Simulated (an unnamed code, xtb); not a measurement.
# C4H10Si: which of two isomers lies lower

Structure a is `CC1([SiH3])CC1`, a singlet and structure b is `C[C@@H]1C[C@@H]1[SiH3]`, a singlet. Both are isolated molecules in the gas phase, relaxed with PBE0-D3(BJ)/def2-SVP.

a (Å):

```
atom    x (Å)    y (Å)    z (Å)
   C   0.1955  -0.6741  -0.8820
   C  -0.5329   0.2052   0.1119
   C  -0.0309   0.2251   1.5371
   C  -1.3133  -0.4724   1.2144
  Si  -1.2314   1.8053  -0.5699
   H  -0.4654  -0.9846  -1.7075
   H   0.5719  -1.5904  -0.3975
   H   1.0615  -0.1542  -1.3230
   H  -1.9157   2.5534   0.5308
   H  -2.2223   1.5356  -1.6594
   H  -0.1446   2.6658  -1.1358
   H   0.8469  -0.3892   1.7608
   H  -0.0737   1.1584   2.1073
   H  -1.3183  -1.5669   1.2161
   H  -2.2513  -0.0260   1.5590
```

b (Å):

```yaml
atoms:
  - { symbol: C, position_ang: [-0.2879, 1.4529, 1.4267] }
  - { symbol: C, position_ang: [-1.3537, 0.5329, 0.8921] }
  - { symbol: C, position_ang: [-1.1401, -0.9438, 0.8144] }
  - { symbol: C, position_ang: [-1.2393, -0.1344, -0.4607] }
  - { symbol: Si, position_ang: [0.2199, 0.0682, -1.6117] }
  - { symbol: H, position_ang: [0.7215, 1.0902, 1.1802] }
  - { symbol: H, position_ang: [-0.3902, 2.4684, 1.0124] }
  - { symbol: H, position_ang: [-0.3501, 1.5305, 2.5237] }
  - { symbol: H, position_ang: [-2.3730, 0.8415, 1.1515] }
  - { symbol: H, position_ang: [-1.9672, -1.6132, 1.0659] }
  - { symbol: H, position_ang: [-0.1551, -1.3287, 1.0999] }
  - { symbol: H, position_ang: [-2.1900, -0.2380, -0.9979] }
  - { symbol: H, position_ang: [1.5122, -0.1191, -0.8813] }
  - { symbol: H, position_ang: [0.2348, 1.4207, -2.2533] }
  - { symbol: H, position_ang: [0.1479, -0.9583, -2.6979] }
```

Energies in hartree; the thermal terms are from GFN2-xTB frequencies at re-optimised GFN2-xTB minima (ideal gas, soft modes damped towards free rotors, one conformer each, 298.15 K, 1 atm) and include the zero-point energy:

|  | a | b |
| --- | --- | --- |
| E, CCSD(T)/def2-SVP | −446.749464 | −446.749159 |
| E, MP2/def2-SVP | −446.658913 | −446.658219 |
| E, MP2/def2-TZVPP | −447.076021 | −447.075297 |
| zero-point energy | 0.121943 | 0.122173 |
| H(298 K) − E | 0.130073 | 0.130221 |
| G(298 K) − E | 0.091539 | 0.091637 |

Task: Correct the CCSD(T) difference for the basis set by the MP2 change, then work out ΔE, ΔE₀, ΔH and ΔG for a → b in kcal/mol (1 Eh = 627.51 kcal/mol) and the equilibrium ratio [b]/[a].

Result: 1. Differences b − a: CCSD(T) +0.000305, MP2 in the small set +0.000694, MP2 in the large set +0.000724 Eh.
2. ΔE = +0.000305 + (+0.000724 − (+0.000694)) = +0.000335 Eh = +0.21 kcal/mol.
3. ΔE₀ = ΔE + ΔZPE = +0.000335 + (+0.000230) Eh = +0.35 kcal/mol.
4. ΔH = ΔE + (+0.000148) Eh = +0.30 kcal/mol.
5. ΔG = ΔE + (+0.000098) Eh = +0.27 kcal/mol, so ΔS = (ΔH − ΔG)/T = +0.4 J/(mol K).
6. kT = 0.9442 mEh, so K = [b]/[a] = exp(−ΔG/kT) = exp(−0.46) ≈ 0.63.

The two are too close for this level to say which is favoured. An error of 1 kcal/mol in ΔG would change K by a factor of 5.4. Mirror images and further conformers aren't counted.

As drawn, both hold the same kinds of bond in the same numbers.

Other levels gave ΔE = −0.1 (GFN2-xTB); −0.8 (HF/STO-3G, GFN2-xTB geometries); −0.3 (r2SCAN-D4/def2-SVP, GFN2-xTB geometries); −0.4 (PBE0-D3(BJ)/def2-SVP); −0.7 (HF/def2-SVP); +0.4 (MP2/def2-SVP); +0.2 (CCSD(T)/def2-SVP) kcal/mol. The correlated steps freeze 9 core orbitals. Programs: unnamed code, xtb 6.7.1.

Wall times with 15 atoms in the input: unnamed code (10 runs), 0.14 to 17 s each. They ran on 2 threads of Intel Xeon 6975P-C (Granite Rapids). Each time covers all that its run computed. The hosts were shared, so the times are rough. The unnamed code was a development build.
